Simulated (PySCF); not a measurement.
**Spinor energies of Cf⁹⁴⁺ (californium, charge +94)**

Start: [He] 2s2. Calculated with PySCF 2.14 in an even-tempered Gaussian basis (16 s from 100 bohr⁻², ratio 2.4; 14 p from 130 bohr⁻², ratio 2.4; 5 d from 410 bohr⁻², ratio 2.6; 4 f from 620 bohr⁻², ratio 2.6): generalised Hartree-Fock with the X2C-1e Hamiltonian and a Gaussian nucleus; one run each with spin-orbit coupling (SO) switched off, then screened by Boettger's factors.

```csv
spinor shell,electrons,"ε, spin-free (eV)","ε, screened SO (eV)",weight of nominal j (screened SO),"rms radius, screened SO (bohr)"
1s1/2,2,-149682.2,-149682.2,1.000,0.0137
2s1/2,2,-38008.0,-38008.0,1.000,0.0541
```

| quantity | spin-free | screened SO |
| --- | --- | --- |
| E (hartree) | -14004.32643 | -14004.32643 |
| M_J | 0 | 0 |
| ⟨J²⟩ | 0.000 | 0.000 |
| ⟨L²⟩ | 0.000 | 0.000 |
| ⟨S²⟩ | 0.000 | 0.000 |

Breit and QED terms are absent; they matter most for the inner s and p1/2 levels.

Densities and radii are taken from the X2C orbitals without a picture-change correction, which distorts them close to the nucleus.

Without spin-orbit coupling the j labels of p, d and f shells carry no meaning; the spin-free column gives the mean over the occupied spinors of each nl shell.
